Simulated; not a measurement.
A geometry optimisation was started from the structure below. Si(Me)3(Vi), multiplicity 3.

```xyz
18

C      2.1833    -0.8958     1.0989
C      1.5597     0.1896     0.5704
Si    -0.1889     0.1501    -0.1184
C     -0.6154     1.9258    -0.6939
C     -1.4171    -0.3883     1.2457
C     -0.2654    -1.0163    -1.6017
H      3.1921    -0.8112     1.4743
H      1.7045    -1.8360     1.1145
H      2.0682     1.1586     0.5750
H     -1.6264     1.9612    -1.1114
H      0.0226     2.2811    -1.4718
H     -0.5798     2.6586     0.0966
H     -1.4157     0.2451     2.1048
H     -2.4663    -0.3959     0.8579
H     -1.2245    -1.3807     1.5688
H      0.3880    -0.7515    -2.3393
H     -0.0521    -2.0481    -1.3087
H     -1.2668    -1.0464    -2.0618
```
Charge 0, spin multiplicity 3.

Task: What does the optimisation end at, by PBE0/def2-SVP, unrestricted?

Result: After 21 energy evaluations the energy has fallen by 40.3 kcal/mol and the intended bonds are there, in a shape that is tetrahedral. The end point (Cs): minimum.

Final distances Si3–C2 1.878 Å, Si3–C4 1.884 Å, Si3–C5 1.887 Å, Si3–C6 1.887 Å; angles at Si3 109, 109, 109, 109, 110, 110°.

At this level the state lies 57.1 kcal/mol above the end found at multiplicity 1. At the end point <S²> = 2.01. Bonds are judged by distance (1.2 times the sum of covalent radii, 1.32 for bridging hydrogen, 1.5 where pieces are held stiffly; atoms across a flat four-ring of two O, N, S or halogen bridges, and doubly bridged s-block atoms, are not joined).

The first relaxation and Hessian took about 19 core-minutes (a rough figure).
